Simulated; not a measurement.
C3H10OSi2, SMILES CC(=O)[SiH2]C[SiH3].

Geometry: PBE0-D3(BJ)/def2-SVP. The structure was generated by enumeration, and PubChem lists no compound with its InChIKey, so it may never have been made. Other conformers were not sampled.

Two levels are set side by side: PBE/def2-SVPD and CAM-B3LYP/def2-SVPD. Energy differences of separate SCF runs at the same geometry; the states with an electron removed or added have multiplicity 2 and 2. Differences are taken from unrounded values.

```
quantity                           CAM-B3LYP   PBE  PBE minus CAM-B3LYP
---------------------------------  ---------  ----  -------------------
vertical ionisation energy (eV)         9.09  8.64                -0.45
vertical singlet–triplet gap (eV)       2.95  2.85                -0.09
```
